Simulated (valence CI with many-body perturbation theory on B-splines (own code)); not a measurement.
Bh XXVII: electric-dipole lines

Method: configuration interaction combined with many-body perturbation theory (CI+MBPT): three valence electrons over a frozen Dirac-Fock core [Xe] 4f14 5d10, a basis of 8 s, 8 p, 9 d, 9 f, 6 g, 3 h, 2 i functions for each j, with the one-electron correlation potential Σ1, the two-electron term Σ2, the three-electron term Σ3, Breit, model QED; selected CI, second order for the rest (own B-spline code, finite nucleus).

The last digits are not significant, and no measured levels were compared; by estimate large intervals hold to a few tenths of a per cent, small ones and those within an open d or f shell to about a per cent. Core correlation moves these levels by up to 8100 cm⁻¹, and in measured spectra 5 to 20 % of such shifts remained as error; rates that hang on mixing are uncertain with them. The start configuration was taken from a lighter ion of the sequence.

Lines 101 to 150 of 227 in falling wavelength, among levels below 22.019 eV, chosen from the strongest by gf and those to the six lowest levels. Wavelengths and rates use the calculated energies. Electric multipoles are in the length gauge, E1 and E2 with the static RPA response of the core. Weak lines are less certain than strong ones. Lines between different terms over intervals too small for the method are left out, as are lines whose strength nearly cancels. Where a level lies close to another of its J and parity, the split of strength between their lines is uncertain. The highest levels of a list are the least certain.

Levels are named by their leading jj configuration (3d3/2^4 stands for four electrons in 3d with j = 3/2), which in mixed levels can hold well under half, so a name can repeat and another be missing. Letters in brackets count levels of one name in rising energy.

| λ vac (nm) | Upper | Lower | A (s⁻¹) | log gf | Branch % |
| --- | --- | --- | --- | --- | --- |
| 184.8 | (5f5/2 5f7/2^2) J=11/2 [a] | (5f5/2 5f7/2 6s) J=9/2 [b] | 3.19e+03 | -4.71 | 35.9 |
| 184.0 | (5f5/2 5f7/2^2) J=5/2 [b] | (5f5/2 5f7/2 6s) J=3/2 [b] | 1.08e+04 | -4.48 | 5.2 |
| 182.6 | (5f5/2 5f7/2^2) J=3/2 [a] | (5f5/2 5f7/2 6s) J=5/2 [a] | 3.32e+03 | -5.18 | 7.0 |
| 172.7 | (5f5/2 5f7/2 6s) J=9/2 [b] | (5f5/2^3) J=9/2 | 1.57e+04 | -4.15 | 91.3 |
| 171.8 | (5f5/2 5f7/2^2) J=11/2 [b] | (5f5/2 5f7/2 6s) J=13/2 | 1.85e+03 | -5.01 | 2.1 |
| 171.8 | (5f7/2^2 6s) J=7/2 | (5f5/2^2 5f7/2) J=9/2 [a] | 2.09e+04 | -4.13 | 39.2 |
| 171.7 | (5f7/2^3) J=11/2 | (5f7/2^2 6s) J=11/2 | 1.80e+04 | -4.02 | 8.0 |
| 170.5 | (5f5/2 5f7/2^2) J=3/2 [b] | (5f5/2 5f7/2 6s) J=5/2 [b] | 1.69e+04 | -4.53 | 3.6 |
| 170.0 | (5f5/2 5f7/2^2) J=9/2 [a] | (5f5/2 5f7/2 6s) J=9/2 [a] | 2.51e+03 | -4.96 | 9.4 |
| 168.7 | (5f5/2 5f7/2^2) J=5/2 [a] | (5f5/2 5f7/2 6s) J=7/2 [b] | 3.45e+03 | -5.05 | 7.0 |
| 168.6 | (5f5/2^2 5f7/2) J=7/2 [c] | (5f5/2^2 6s) J=5/2 | 1.54e+03 | -5.28 | 9.9 |
| 167.6 | (5f5/2^2 5f7/2) J=9/2 [a] | (5f5/2^2 6s) J=7/2 | 1.73e+03 | -5.14 | 40.8 |
| 167.5 | (5f5/2 5f7/2^2) J=7/2 [a] | (5f5/2 5f7/2 6s) J=7/2 [a] | 3.48e+03 | -4.93 | 3.7 |
| 166.9 | (5f7/2^2 6s) J=5/2 | (5f5/2^2 5f7/2) J=7/2 [b] | 1.15e+04 | -4.54 | 13.5 |
| 166.7 | (5f5/2 5f7/2 6s) J=3/2 [a] | (5f5/2 6s^2) J=5/2 | 2.29e+04 | -4.42 | 89.1 |
| 166.6 | (5f5/2 5f7/2 6s) J=5/2 [b] | (5f5/2 6s^2) J=5/2 | 7.63e+01 | -6.72 | 2.7 |
| 166.4 | (5f5/2^2 5f7/2) J=7/2 [a] | (5f5/2^2 6s) J=9/2 | 5.94e+03 | -4.70 | 55.2 |
| 165.2 | (5f5/2^2 5f7/2) J=7/2 [d] | (5f5/2 5f7/2 6s) J=7/2 [b] | 6.79e+03 | -4.65 | 10.5 |
| 162.6 | (5f5/2 5f7/2^2) J=9/2 [b] | (5f5/2 5f7/2 6s) J=7/2 [b] | 4.44e+03 | -4.75 | 5.1 |
| 162.5 | (5f7/2^2 6s) J=5/2 | (5f5/2^2 5f7/2) J=7/2 [a] | 4.56e+03 | -4.97 | 5.4 |
| 162.3 | (5f5/2 5f7/2^2) J=7/2 [a] | (5f5/2 5f7/2 6s) J=9/2 [a] | 3.78e+03 | -4.92 | 4.0 |
| 162.0 | (5f5/2^2 5f7/2) J=7/2 [b] | (5f5/2^2 6s) J=9/2 | 5.60e+03 | -4.75 | 58.4 |
| 160.6 | (5f5/2 5f7/2 6s) J=7/2 [b] | (5f5/2^3) J=9/2 | 2.46e+04 | -4.12 | 80.0 |
| 160.5 | (5f5/2 5f7/2^2) J=5/2 [a] | (5f5/2 5f7/2 6s) J=5/2 [a] | 3.89e+03 | -5.05 | 7.9 |
| 159.9 | (5f7/2^2 6s) J=5/2 | (5f5/2^2 5f7/2) J=3/2 [a] | 3.03e+03 | -5.16 | 3.6 |
| 159.6 | (5f5/2 5f7/2 6s) J=3/2 [b] | (5f5/2^3) J=3/2 | 3.46e+04 | -4.28 | 39.6 |
| 159.1 | (5f7/2^2 6s) J=5/2 | (5f5/2^2 5f7/2) J=5/2 [a] | 9.38e+03 | -4.67 | 11.0 |
| 157.2 | (5f5/2^2 5f7/2) J=7/2 [d] | (5f5/2 5f7/2 6s) J=5/2 [a] | 6.22e+03 | -4.73 | 9.6 |
| 154.8 | (5f5/2 5f7/2^2) J=5/2 [b] | (5f5/2 5f7/2 6s) J=5/2 [b] | 2.90e+03 | -5.20 | 1.4 |
| 154.7 | (5f5/2 5f7/2^2) J=5/2 [b] | (5f5/2 5f7/2 6s) J=3/2 [a] | 6.71e+03 | -4.84 | 3.2 |
| 154.1 | (5f5/2^2 5f7/2) J=7/2 [d] | (5f5/2 5f7/2 6s) J=9/2 [b] | 2.66e+04 | -4.12 | 41.1 |
| 151.8 | (5f5/2 5f7/2^2) J=9/2 [b] | (5f5/2 5f7/2 6s) J=9/2 [b] | 1.79e+04 | -4.21 | 20.5 |
| 150.9 | (5f5/2^2 5f7/2) J=3/2 [b] | (5f5/2^2 6s) J=5/2 | 3.70e+04 | -4.30 | 92.7 |
| 150.8 | (5f5/2^2 5f7/2) J=5/2 [b] | (5f5/2^2 6s) J=5/2 | 3.27e+01 | -7.17 | 0.4 |
| 148.8 | (5f7/2^3) J=11/2 | (5f7/2^2 6s) J=13/2 | 2.03e+04 | -4.09 | 9.1 |
| 148.6 | (5f5/2^2 5f7/2) J=5/2 [a] | (5f5/2^2 6s) J=7/2 | 6.35e+02 | -5.90 | 5.5 |
| 144.9 | (5f7/2^3) J=11/2 | (5f7/2^2 6s) J=9/2 | 5.60e+03 | -4.68 | 2.5 |
| 143.1 | (5f5/2 5f7/2^2) J=11/2 [b] | (5f5/2 5f7/2 6s) J=9/2 [b] | 2.78e+04 | -3.99 | 31.5 |
| 142.4 | (5f5/2^2 5f7/2) J=7/2 [b] | (5f5/2^2 6s) J=7/2 | 1.46e+03 | -5.45 | 15.2 |
| 142.3 | (5f5/2 5f7/2 6s) J=3/2 [b] | (5f5/2 6s^2) J=5/2 | 4.44e+04 | -4.27 | 50.7 |
| 139.3 | (5f5/2^2 5f7/2) J=7/2 [c] | (5f5/2^2 6s) J=9/2 | 1.21e+04 | -4.55 | 77.7 |
| 139.2 | (5f7/2^2 6s) J=3/2 | (5f5/2^2 5f7/2) J=3/2 [a] | 3.88e+04 | -4.35 | 9.5 |
| 138.6 | (5f7/2^2 6s) J=3/2 | (5f5/2^2 5f7/2) J=5/2 [a] | 1.42e+04 | -4.79 | 3.5 |
| 138.6 | (5f5/2 5f7/2 6s) J=1/2 | (5f5/2^3) J=3/2 | 4.70e+04 | -4.57 | 84.9 |
| 138.4 | (5f7/2^2 6s) J=11/2 | (5f5/2^2 5f7/2) J=11/2 [a] | 6.45e+03 | -4.65 | 23.0 |
| 137.8 | (5f5/2^2 5f7/2) J=1/2 | (5f5/2^2 6s) J=3/2 | 1.66e+04 | -5.02 | 92.8 |
| 137.4 | (5f5/2^2 5f7/2) J=3/2 [b] | (5f5/2^2 6s) J=3/2 | 2.13e+03 | -5.62 | 5.3 |
| 137.4 | (5f5/2^2 5f7/2) J=5/2 [b] | (5f5/2^2 6s) J=3/2 | 1.61e+02 | -6.56 | 1.9 |
| 136.3 | (5f5/2 5f7/2^2) J=9/2 [c] | (5f5/2 5f7/2 6s) J=11/2 [b] | 8.06e+03 | -4.65 | 6.7 |
| 134.5 | (5f5/2^2 5f7/2) J=7/2 [d] | (5f5/2 5f7/2 6s) J=9/2 [a] | 1.28e+04 | -4.56 | 19.8 |

The run behind this took 3.4 min of wall time on one thread of Intel Xeon Platinum 8375C (Ice Lake). The host was shared with other jobs.
